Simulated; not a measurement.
Results at the PBE0-D4/def2-TZVP geometry: LUMO energy (PBE0/def2-TZVPP) -0.54 eV; zero-point energy (PBE0-D4/def2-TZVP) 119.6 kJ/mol; HOMO–LUMO gap (B3LYP/def2-TZVPP) 7.69 eV.

Each molecule was computed in one conformer, which needn't be the lowest.

Which molecule gave them?
A. `[F][GeH]1[O][SiH2]1`
B. `C=NC#N`
C. `O[SiH]1C=C1F`
D. `C#C[SiH](O)F`

D. The others give `[F][GeH]1[O][SiH2]1`: -1.62, 81.5, 5.33; `O[SiH]1C=C1F`: -0.10, 122.5, 7.42; `C=NC#N`: -2.52, 103.0, 5.59.

B3LYP here is the variant with VWN-RPA as its local correlation; programs differ in this.

Wall times of runs on species here: PBE0-D4/def2-TZVP vibrational analysis (4 runs), 42 s to 2.5 min each. They ran on 2 threads of Arm Neoverse V1 or Arm Neoverse V2. Shared hosts; development build.
